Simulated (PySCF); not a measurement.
PySCF job for Al(OH)3(NH3) (AlH6NO3), SMILES N.[OH][Al]([OH])[OH] (of its parts, which are bonded in the computed structure), neutral, multiplicity 1, PBE-D3(BJ)/def2-SVP. Geometry optimised at PBE-D3(BJ)/def2-SVP. The structure was generated by enumeration; whether it is a known compound was not checked. Other conformers were not sampled.

```python
import numpy as np
from pyscf import gto, scf, dft, df
from pyscf.hessian import thermo

mol = gto.M(
    atom='''
    Al    0.00000000   -0.00000001    0.24886097
    O     0.37184574    1.68750505    0.50711106
    H    -0.16276986    2.18554605    1.14383223
    O     1.27549940   -1.16578040    0.50711096
    H     1.97412339   -0.95181022    1.14383209
    O    -1.64734511   -0.52172470    0.50711104
    H    -1.81135346   -1.23373593    1.14383216
    N    -0.00000003    0.00000005   -1.77894364
    H     0.71926985   -0.64741765   -2.12824945
    H     0.20104519    0.94661491   -2.12824939
    H    -0.92031517   -0.29919708   -2.12824940
    ''',
    basis='def2-SVP',
    charge=0,
    spin=0,
    max_memory=1600,
    verbose=3,
)
mf = dft.RKS(mol, xc='pbe').density_fit(auxbasis='def2-universal-jkfit')
mf.disp = 'd3bj'
mf.grids.level = 3
mf.conv_tol = 1e-11
mf.max_cycle = 100
mf.kernel()

# [left out here: the lines that compute and print the analytic Hessian (its translational invariance restored by hand, since the grid's response is missing), thermochemistry and intensities]
```

Program output:

```
converged SCF energy = -525.928210186134

WARN: DFTD3 does not support analytical Hessian, using finite difference


WARN: Mole.unit (angstrom) is changed to Bohr

Mode                                 0                   1                   2
Irrep
Freq [cm^-1]                       39.3663             39.4633            161.8980
Reduced mass [au]                   2.7212              2.7198              1.0230
Force const [Dyne/A]                0.0025              0.0025              0.0158
Char temp [K]                      56.6394             56.7789            232.9352
Normal mode                   x     y     z       x     y     z       x     y     z
       0  Al                -0.01  0.02 -0.00    0.02  0.01 -0.00    0.00  0.00 -0.00
       1   O                 0.01 -0.01  0.12    0.06 -0.01  0.06   -0.02  0.00  0.00
       2   H                -0.31  0.06 -0.21   -0.02  0.03 -0.03   -0.03 -0.00 -0.00
       3   O                 0.04  0.05 -0.11    0.01  0.02  0.07    0.01  0.01  0.00
       4   H                -0.13 -0.12  0.14    0.16  0.20 -0.16    0.01  0.02 -0.00
       5   O                -0.02  0.04 -0.01    0.01 -0.04 -0.13    0.01 -0.02  0.00
       6   H                -0.06  0.12  0.07   -0.08  0.27  0.20    0.01 -0.02 -0.01
       7   N                 0.02 -0.10 -0.00   -0.10 -0.02 -0.00   -0.00 -0.00  0.00
       8   H                 0.04 -0.15  0.14   -0.15 -0.04 -0.05   -0.38 -0.42 -0.00
       9   H                 0.04 -0.15 -0.12   -0.15 -0.04 -0.09    0.56 -0.12 -0.01
      10   H                 0.04 -0.15 -0.02   -0.15 -0.04  0.15   -0.18  0.54 -0.00
Mode                                 3                   4                   5
Irrep
Freq [cm^-1]                      173.5304            173.5768            225.9241
Reduced mass [au]                   1.5922              1.5928              2.2004
Force const [Dyne/A]                0.0282              0.0283              0.0662
[...]
       6   H                 0.06  0.27  0.33    0.21 -0.22 -0.06   -0.06 -0.28 -0.38
       7   N                 0.02  0.02  0.00   -0.02  0.02 -0.00   -0.00 -0.00  0.07
       8   H                 0.01  0.01 -0.02   -0.02  0.01  0.03    0.00  0.00  0.08
       9   H                 0.01  0.02 -0.01   -0.01  0.01 -0.03   -0.00  0.00  0.08
      10   H                 0.01  0.02  0.03   -0.02  0.01  0.00   -0.00 -0.00  0.08
Mode                                 9                  10                  11
Irrep
Freq [cm^-1]                      468.6968            587.0541            587.0962
Reduced mass [au]                   4.1923              1.3567              1.3568
Force const [Dyne/A]                0.5426              0.2755              0.2755
Char temp [K]                     674.3504            844.6401            844.7007
Normal mode                   x     y     z       x     y     z       x     y     z
       0  Al                -0.00  0.00 -0.12    0.00 -0.00  0.00    0.00  0.00  0.00
       1   O                 0.00 -0.02  0.00   -0.03 -0.05 -0.02    0.01  0.03 -0.01
       2   H                -0.11 -0.11 -0.02    0.08  0.20 -0.13   -0.11 -0.17  0.06
       3   O                -0.02  0.01  0.00    0.04 -0.05  0.00    0.01 -0.03  0.02
       4   H                -0.04  0.15 -0.02   -0.15  0.24  0.12   -0.07  0.06  0.08
       5   O                 0.02  0.01  0.00   -0.00  0.01  0.01    0.07  0.00 -0.01
       6   H                 0.15 -0.04 -0.02   -0.06  0.02  0.01   -0.29 -0.02 -0.15
       7   N                 0.00 -0.00  0.17    0.01  0.10  0.00   -0.10  0.01  0.00
       8   H                 0.01 -0.01  0.20   -0.02 -0.13  0.36    0.13  0.01  0.45
       9   H                 0.00  0.01  0.20    0.00 -0.12 -0.57    0.15 -0.02  0.08
      10   H                -0.01 -0.00  0.20    0.00 -0.15  0.21    0.12 -0.02 -0.54
Mode                                12                  13                  14
Irrep
Freq [cm^-1]                      608.4915            627.5800            627.6312
Reduced mass [au]                   2.6778              1.2755              1.2755
Force const [Dyne/A]                0.5842              0.2960              0.2960
Char temp [K]                     875.4838            902.9478            903.0216
Normal mode                   x     y     z       x     y     z       x     y     z
       0  Al                -0.00  0.00  0.01   -0.01  0.01  0.00    0.01  0.01 -0.00
       1   O                 0.04  0.11 -0.01   -0.03  0.02  0.03   -0.05 -0.04  0.02
       2   H                -0.20 -0.25  0.09    0.21  0.37 -0.05    0.27  0.41 -0.08
       3   O                 0.07 -0.09 -0.01   -0.01 -0.06 -0.04    0.03 -0.02  0.02
       4   H                -0.12  0.30  0.09   -0.30  0.56  0.10    0.07 -0.10 -0.01
       5   O                -0.12 -0.02 -0.01    0.06 -0.01  0.00   -0.03  0.04 -0.04
       6   H                 0.32 -0.04  0.09   -0.21  0.02 -0.04    0.61 -0.01  0.09
       7   N                 0.00 -0.00 -0.00    0.02 -0.05 -0.00   -0.05 -0.02  0.00
       8   H                -0.00  0.00 -0.01   -0.01  0.06 -0.25    0.06  0.03  0.14
       9   H                 0.00 -0.00 -0.01   -0.03  0.05  0.24    0.07  0.01  0.14
      10   H                 0.00  0.00 -0.01   -0.02  0.07  0.00    0.05  0.02 -0.28
Mode                                15                  16                  17
Irrep
Freq [cm^-1]                      683.7686            853.7676            853.7781
Reduced mass [au]                   1.9832              7.4445              7.4452
Force const [Dyne/A]                0.5463              3.1972              3.1976
Char temp [K]                     983.7908           1228.3815           1228.3966
Normal mode                   x     y     z       x     y     z       x     y     z
       0  Al                 0.00  0.00  0.07    0.12 -0.06 -0.00   -0.06 -0.12 -0.00
       1   O                -0.00 -0.08 -0.04   -0.01  0.04  0.01    0.02  0.12  0.02
       2   H                -0.16 -0.36  0.06    0.06  0.12 -0.01    0.04  0.16  0.02
       3   O                -0.07  0.04 -0.04   -0.10  0.07 -0.02   -0.02  0.03 -0.00
       4   H                -0.23  0.32  0.05   -0.14  0.15 -0.01    0.01 -0.04 -0.01
       5   O                 0.07  0.04 -0.04   -0.08 -0.02  0.01    0.08  0.04 -0.02
       6   H                 0.39  0.04  0.06   -0.07 -0.03  0.02    0.20  0.03 -0.00
       7   N                -0.00 -0.00 -0.00   -0.02  0.01  0.00    0.01  0.02  0.00
       8   H                -0.01  0.00 -0.02    0.03 -0.01  0.10   -0.02 -0.03  0.04
       9   H                -0.00 -0.01 -0.02    0.04 -0.01 -0.02   -0.01 -0.02 -0.11
      10   H                 0.01  0.00 -0.02    0.03 -0.02 -0.09   -0.01 -0.03  0.07
Mode                                18                  19                  20
Irrep
Freq [cm^-1]                     1109.9601           1564.8502           1564.8843
Reduced mass [au]                   1.2323              1.0564              1.0564
Force const [Dyne/A]                0.8945              1.5242              1.5242
Char temp [K]                    1596.9855           2251.4710           2251.5201
Normal mode                   x     y     z       x     y     z       x     y     z
       0  Al                -0.00  0.00 -0.01   -0.00 -0.00 -0.00    0.00 -0.00  0.00
       1   O                -0.00  0.00 -0.00    0.00  0.00 -0.00    0.00 -0.00 -0.00
       2   H                 0.01  0.01 -0.01   -0.00  0.00 -0.00   -0.00  0.00 -0.00
       3   O                 0.00 -0.00 -0.00   -0.00 -0.00  0.00    0.00  0.00  0.00
       4   H                 0.01 -0.01 -0.01    0.00 -0.00 -0.00   -0.00 -0.00  0.00
       5   O                -0.00 -0.00 -0.00    0.00 -0.00  0.00   -0.00 -0.00 -0.00
       6   H                -0.01 -0.00 -0.01    0.00  0.00  0.01    0.00 -0.00 -0.00
       7   N                 0.00 -0.00  0.12   -0.03 -0.05 -0.00    0.05 -0.03  0.00
       8   H                -0.14  0.13 -0.48    0.50  0.51  0.06   -0.01 -0.22  0.25
       9   H                -0.04 -0.19 -0.48    0.17 -0.18 -0.25   -0.70  0.11 -0.08
      10   H                 0.18  0.05 -0.48   -0.26  0.45  0.19   -0.07  0.53 -0.18
Mode                                21                  22                  23
Irrep
Freq [cm^-1]                     3385.5732           3521.9591           3521.9747
Reduced mass [au]                   1.0267              1.0926              1.0926
Force const [Dyne/A]                6.9334              7.9847              7.9848
Char temp [K]                    4871.0860           5067.3150           5067.3375
Normal mode                   x     y     z       x     y     z       x     y     z
       0  Al                 0.00  0.00  0.00   -0.00  0.00 -0.00   -0.00 -0.00 -0.00
       1   O                -0.00 -0.00 -0.00   -0.00  0.00 -0.00    0.00 -0.00  0.00
       2   H                -0.00 -0.00 -0.00    0.00  0.00  0.00   -0.00  0.00 -0.00
       3   O                -0.00  0.00 -0.00   -0.00  0.00  0.00   -0.00 -0.00  0.00
       4   H                -0.00  0.00 -0.00    0.00  0.00 -0.00   -0.00  0.00 -0.00
       5   O                 0.00  0.00 -0.00   -0.00 -0.00 -0.00   -0.00 -0.00 -0.00
       6   H                 0.00  0.00 -0.00    0.00  0.00 -0.00   -0.00  0.00  0.00
       7   N                -0.00 -0.00  0.04   -0.04  0.07  0.00   -0.07 -0.04 -0.00
       8   H                 0.40 -0.36 -0.17    0.51 -0.46 -0.25    0.18 -0.18 -0.09
       9   H                 0.11  0.53 -0.17   -0.12 -0.55  0.21    0.09  0.46 -0.17
      10   H                -0.52 -0.17 -0.17    0.11  0.05  0.05    0.69  0.22  0.26
Mode                                24                  25                  26
Irrep
Freq [cm^-1]                     3815.0035           3815.0327           3815.9346
Reduced mass [au]                   1.0671              1.0671              1.0674
Force const [Dyne/A]                9.1503              9.1505              9.1575
Char temp [K]                    5488.9407           5488.9826           5490.2803
Normal mode                   x     y     z       x     y     z       x     y     z
       0  Al                 0.00 -0.00 -0.00    0.00  0.00 -0.00   -0.00  0.00 -0.00
       1   O                -0.02  0.02  0.02    0.02 -0.02 -0.03    0.02 -0.02 -0.02
       2   H                 0.25 -0.25 -0.31   -0.34  0.33  0.41   -0.30  0.30  0.37
       3   O                -0.04 -0.01 -0.03   -0.00 -0.00 -0.00   -0.03 -0.01 -0.02
       4   H                 0.58  0.16  0.51    0.07  0.02  0.07    0.40  0.11  0.36
       5   O                -0.00 -0.01  0.01   -0.01 -0.03  0.03    0.01  0.03 -0.02
       6   H                 0.06  0.22 -0.20    0.14  0.53 -0.47   -0.11 -0.41  0.37
       7   N                 0.00  0.00  0.00   -0.00  0.00  0.00    0.00 -0.00  0.00
       8   H                 0.00 -0.00 -0.00   -0.00  0.00  0.00   -0.00 -0.00 -0.00
       9   H                -0.00  0.00 -0.00    0.00  0.00 -0.00    0.00 -0.00 -0.00
      10   H                 0.00  0.00  0.00    0.00 -0.00 -0.00   -0.00  0.00 -0.00
temperature 298.1500 [K]
pressure 101325.00 [Pa]
Rotational constants [GHz] 3.23492 3.23492 3.14539
Symmetry number 3
Zero-point energy (ZPE) 0.07657 [Eh]   201028.865 [J/mol]
                           tot       elec      trans        rot        vib
Entropy [J/mol/K]       387.188      0.000    165.545    102.503    119.141
Cv [J/mol/K]            131.282      0.000     12.472     12.472    106.338
Cp [J/mol/K]            139.596      0.000     20.786     12.472    106.338
Internal energy [J/mol]                      3718.434   3718.434 218857.575
Internal energy [Eh]   -525.84202  -525.92821
Enthalpy [J/mol]                             6197.391   3718.434 218857.575
Enthalpy [Eh]          -525.84107
Gibbs free energy [J/mol]                  -43159.781 -26842.735 183335.744
Gibbs free energy [Eh] -525.88504
mode   freq/cm-1   IR/(km/mol)
   1       39.37        30.715
   2       39.46        30.637
   3      161.90         0.189
   4      173.53        55.819
   5      173.58        55.689
   6      225.92       181.731
   7      243.07         8.498
   8      243.07         8.504
   9      296.46         8.914
  10      468.70        37.201
  11      587.05        14.167
  12      587.10        14.123
  13      608.49         0.126
  14      627.58       217.196
  15      627.63       217.162
  16      683.77        60.969
  17      853.77       150.629
  18      853.78       150.595
  19     1109.96       228.622
  20     1564.85        21.581
  21     1564.88        21.581
  22     3385.57         9.803
  23     3521.96        52.217
  24     3521.97        52.231
  25     3815.00        38.238
  26     3815.03        38.293
  27     3815.93        37.900
max |gradient| / (hartree/bohr): 8.137572373413409e-05
APT charges: [ 1.5872 -0.8258  0.2504 -0.8258  0.2504 -0.8258  0.2504 -0.496   0.2117
  0.2117  0.2117]
```

The run converged.

Cost: very roughly 110 core-seconds.
